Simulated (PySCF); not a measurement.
Compound: C5H5N2O2 (doublet state).
SMILES with atom numbers: `[CH3:1][C:2]1=[CH:3][N:4]=[C:5]([O:6][CH:7]=[O:8])[N:9]1` (hydrogens: H10, H11, H12 on C1; H13 on C3; H14 on C7)

Geometry (GFN2-xTB, Å), atoms numbered from 1 in this order:
```xyz
14
C5H5N2O2 angstrom
C     -2.2620    0.6952   -0.3637
C     -1.0079   -0.0604   -0.2444
C     -0.8064   -1.4952   -0.3801
N      0.4583   -1.7696   -0.1907
C      1.0165   -0.5454    0.0648
O      2.3221   -0.4826    0.3045
C      2.9371    0.6487    0.7176
O      2.4415    1.6951    0.9735
N      0.1673    0.4875    0.0330
H     -2.0503    1.7168   -0.6692
H     -2.9399    0.2110   -1.0636
H     -2.7551    0.7365    0.6105
H     -1.5334   -2.2501   -0.6037
H      4.0114    0.4121    0.7894
```

The hyperfine couplings belong to this conformer and change with its torsions.

Theory: UKS B3LYP, pcH-1 on C H N O, non-relativistic, mean-field spin-orbit, GIAO (PySCF). Geometry: GFN2-xTB, one conformer, isolated molecule. A GFN2-xTB geometry isn't a minimum of the functional, and hyperfine couplings can be far from their values at a DFT geometry. Stability of the SCF solution: not tested.

Computed for the main isotopes (class means, splittings of 0.05 mT or more): g = 2.0027; H10/H11/H12 1H +39.8 MHz (1.42 mT); H13 1H -23.8 MHz (0.85 mT); N9 14N -5.5 MHz (0.20 mT); H14 1H -2.9 MHz (0.10 mT); N4 14N -2.2 MHz (0.08 mT); 144 first-order lines, 5.76 mT wide. Two of these splittings differ by less than 0.03 mT, so with lines wider than that fewer lines would be seen.

(1) What changes when 1H at H13 is replaced by 2H?

(2) What changes when 14N at N9 is replaced by 15N?

(3) Where do the 13C satellites of C5 appear, and how strong are they?

(4) Give position and intensity of the satellites from 13C at C2.

Answers

(1) Only the nuclear moment changes in this model. The ratio of g factors is 0.85744/5.58569 = 0.1535, so a goes from -23.8 to -3.7 MHz (0.131 mT). The spin goes from 1/2 to 1, so the 1:1 doublet becomes a 1:1:1 triplet. The spectrum then has 216 first-order lines over 5.17 mT.

(2) At a fixed geometry a is proportional to g_N: -0.56638/0.40376 = -1.4028, so a goes from -5.5 to +7.7 MHz (0.276 mT). The spin goes from 1 to 1/2, so the 1:1:1 triplet becomes a 1:1 doublet. The spectrum then has 96 first-order lines over 5.64 mT.

(3) a = +40.4 MHz, or 1.44 mT in magnitude, and I = 1/2, so to first order each main line has two satellites, at ±0.72 mT. The isotope's abundance is about 1.07 %, shared among 2 lines, so each has 0.54 % of the main line's intensity.

(4) a = +27.7 MHz, or 0.99 mT in magnitude, and I = 1/2, so to first order each main line has two satellites, at ±0.49 mT. The isotope's abundance is about 1.07 %, shared among 2 lines, so each has 0.54 % of the main line's intensity.

Nuclei that the bonding pattern makes equivalent are averaged, as if the motion that swaps them (rotation, inversion, ring flip) were fast. The three 1H nuclei of mean +39.8 MHz run from 17.7 to 80.9 MHz in the frozen geometry.

Time: 76 s wall (grids of density and orbitals included); peak memory 1.1 GiB. Hardware: one thread, Arm Neoverse V1 (aarch64), shared host with 32 logical CPUs at a one-minute load of 13.
